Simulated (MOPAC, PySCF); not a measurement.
[Zr(OH)4(O(CH3)2)], neutral singlet in the gas phase. 

Cartesian coordinates (Å):
```xyz
18

Zr     0.0267     0.1556    -0.0555
O     -1.1069     1.7373     0.0295
H     -1.5579     2.5105     0.3920
O      1.1171     0.6169    -1.6571
H      1.0045     1.3732    -2.2553
O     -1.3563    -1.2604    -0.3252
H     -2.3064    -1.0876    -0.4322
O      0.8699     0.1136     1.7370
H      1.6978     0.3830     2.1625
C      1.4359    -2.4259    -1.6210
O      1.3622    -1.8592    -0.3125
C      1.1951    -2.8411     0.7098
H      0.4924    -2.9619    -1.8673
H      1.5841    -1.5797    -2.3161
H      2.2931    -3.1321    -1.6825
H      1.1667    -2.2912     1.6683
H      2.0497    -3.5532     0.6993
H      0.2411    -3.3947     0.5679
```
Charge 0, spin multiplicity 1.

All levels are single points at this geometry (PBE-D3(BJ)/def2-SVP); Pople sets use spherical d functions. Orbital energies aren't observables, and empty levels follow the basis.

TPSSh-D3(BJ)/def2-TZVP in PySCF gives dipole (D) = 0.59.

### Question
Estimate the dipole (D) from each of these levels: PBE-D3(BJ)/def2-TZVP in PySCF; B3LYP/6-311+G** (LANL2DZ on Zr) in PySCF; B3LYP/6-31G* (LANL2DZ on Zr) in PySCF; B3LYP/LANL2DZ in PySCF; BP86/6-31G* (LANL2DZ on Zr) in PySCF; M06-2X/6-31G* (LANL2DZ on Zr) in PySCF; PBE/6-31G* (LANL2DZ on Zr) in PySCF; PM7 in MOPAC.

### Answer

```
level                                     dipole (D)
----------------------------------------  ----------
PBE-D3(BJ)/def2-TZVP in PySCF                   0.51
B3LYP/6-311+G** (LANL2DZ on Zr) in PySCF        0.52
B3LYP/6-31G* (LANL2DZ on Zr) in PySCF           0.45
B3LYP/LANL2DZ in PySCF                          0.34
BP86/6-31G* (LANL2DZ on Zr) in PySCF            0.38
M06-2X/6-31G* (LANL2DZ on Zr) in PySCF          0.49
PBE/6-31G* (LANL2DZ on Zr) in PySCF             0.39
PM7 in MOPAC                                    0.76
```
